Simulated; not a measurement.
Harmonic frequencies (cm⁻¹) at PBE0-D4/def2-TZVP from the program: 98, 132, 174, 282, 422, 469, 489, 579, 614, 692, 753, 887, 937, 954, 1006, 1066, 1207, 1318, 1428, 1464, 1624, 1976, 3113, 3144, 3151, 3216, 3255.

Each molecule was computed in one conformer, which needn't be the lowest.

Question: Which molecule is it?
A. `C=C[CH2][AlH][Cl]`
B. `C[O][AlH][SH]`
C. `C[CH2][Al]([OH])[SH]`
D. `[SiH3][O][Al]([Cl])[Cl]`

Answer: A.

Wall-clock times of runs on species here: PBE0-D4/def2-TZVP vibrational analysis (4 runs), 37 s to 2.5 min each. They ran on 2 to 4 threads of AMD EPYC 7B13 or AMD EPYC 7R13 (where recorded), plus one NVIDIA H100 GPU for 2 of the runs. Some shared hosts and GPUs; development build.
